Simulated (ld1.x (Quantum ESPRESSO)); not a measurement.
Cutoff test, At (Z = 85), RRKJ

- Element: astatine
- Generator: ld1.x (Quantum ESPRESSO) 7.5
- Type: norm-conserving RRKJ (Kleinman–Bylander form)
- Functional: PBE
- Relativity: scalar-relativistic
- Frozen core: [Xe] 4f14
- Valence charge: 17
- Reference configuration: 5d10 6s2 6p3 (charge +2)
- Partial waves: 6p (bound): rc 1.95 bohr; 5d (bound): rc 1.35 bohr; 6s (bound): rc 1.70 bohr
- Local potential: the s channel
- Core correction: a·sin(br)/r model core inside 1.10 bohr

The pseudo-atom Hamiltonian at the reference potential is diagonalised in spherical Bessel functions j_l(qr) that vanish at 20 bohr, with q² up to the cutoff. All-electron valence levels (Ry): 6p -1.6958, 5d -4.3109, 6s -2.7370.

**Question.** How do the lowest levels (Ry) of each channel move with the cutoff, and are there ghosts?

**Answer.**

| cutoff (Ry) | p #1 | p #2 | d #1 | d #2 | s #1 | s #2 | f #1 | Σ f·Δε (mRy) |
| --- | --- | --- | --- | --- | --- | --- | --- | --- |
| 8 | -1.6318 | -0.5589 | -1.5055 | -0.4697 | -2.6349 | -0.7947 | -0.3495 | 28451.4 |
| 15 | -1.6896 | -0.5742 | -2.2542 | -0.5749 | -2.7146 | -0.8216 | -0.3516 | 20631.6 |
| 25 | -1.6956 | -0.5765 | -3.4790 | -0.6833 | -2.7250 | -0.8234 | -0.3519 | 8344.7 |
| 40 | -1.6958 | -0.5765 | -4.2533 | -0.7195 | -2.7359 | -0.8261 | -0.3521 | 579.1 |
| 60 | -1.6958 | -0.5765 | -4.3083 | -0.7207 | -2.7367 | -0.8262 | -0.3521 | 27.2 |
| 90 | -1.6959 | -0.5765 | -4.3105 | -0.7208 | -2.7370 | -0.8263 | -0.3521 | 5.4 |
| 120 | -1.6959 | -0.5765 | -4.3108 | -0.7208 | -2.7370 | -0.8263 | -0.3521 | 1.7 |
| 180 | -1.6959 | -0.5765 | -4.3109 | -0.7208 | -2.7370 | -0.8263 | -0.3521 | 0.4 |
| 400 | -1.6959 | -0.5765 | -4.3110 | -0.7208 | -2.7370 | -0.8263 | -0.3521 | 0.0 |

Result: no extra level below or beside the all-electron valence levels (p, d, s, f tested); 10 mRy is reached at 90 Ry and 1 mRy at 140 Ry.

The run behind this took 1.9 s on one thread (processor not recorded).
